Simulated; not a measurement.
Reactions of CH$_{2}$BrF, SMILES `FCBr`.

Computed with an electronic-structure code on PBE0-D4/def2-TZVP structures; ΔE is electronic, products minus reactants. CCSD(T)/CBS is the MP2 limit (def2-TZVPP, def2-QZVPP) plus CCSD(T) − MP2 in def2-TZVPP, frozen cores. This one scheme is used for every species, atoms too. DFT in def2-TZVPP. Open shells (•) are unrestricted, without spin–orbit coupling. Spin–orbit coupling would lower the free atoms: a little for F; clearly for Br. def2 core potentials past Kr. Bonds to Br, In are less sure, by a few kJ/mol each and by 10 to 20 or more in all where they break to atoms, as the def2 sets lack core-valence functions. Scalar relativity is left out up to krypton. Each species was taken in one conformer, which may not be the lowest.

| reaction | ωB97X-V (kJ/mol) | B2PLYP (kJ/mol) | HF/CBS(def2) (kJ/mol) | CCSD(T)/CBS(def2) (kJ/mol) |
| --- | --- | --- | --- | --- |
| `FCBr` → `[CH2]Br`• + F• | 473 | 463 | 291 | 476 |
| `FCBr` + `NC[SiH3]` → `FCNC[SiH3]` + HBr | -39 | -35 | -38 | -36 |
| `FCBr` + `[OH]`• → `F[CH]Br`• + H₂O | -73 | -78 | -20 | -80 |
| `FCBr` + `[CH3]`• → `F[CH]Br`• + CH₄ | -31 | -28 | -10 | -22 |
| `FCBr` + H₂ → `CBr` + H–F | -101 | -107 | -115 | -115 |
| `FCBr` → Br• + `[CH2]F`• | 313 | 302 | 177 | 324 |
| `FCBr` → `FBr` + `[CH2]` (triplet) | 581 | 564 | 443 | 573 |
| `FCBr` → `F[CH]Br`• + H• | 439 | 436 | 346 | 450 |
| `FCBr` + `[InH3]` → `F[CH2][InH2]` + HBr | -11 | -13 | -5 | -19 |
| `FCBr` + HBr → `BrCBr` + H–F | -10 | -15 | 1 | -26 |

Largest T1 diagnostic: 0.015, for `[CH2]F`•.

Wall-clock times of runs on species here (2 to 13 atoms): PBE0-D4/def2-TZVPP single point (19 runs), 0.05 to 2.9 s each; MP2/def2-QZVPP single point (7 runs), 5.5 to 24 s each. They ran on 2 to 4 threads of various AMD EPYC, Arm Neoverse and Intel Xeon processors (where recorded). Some hosts were shared, so the times are rough. The program was a development build.
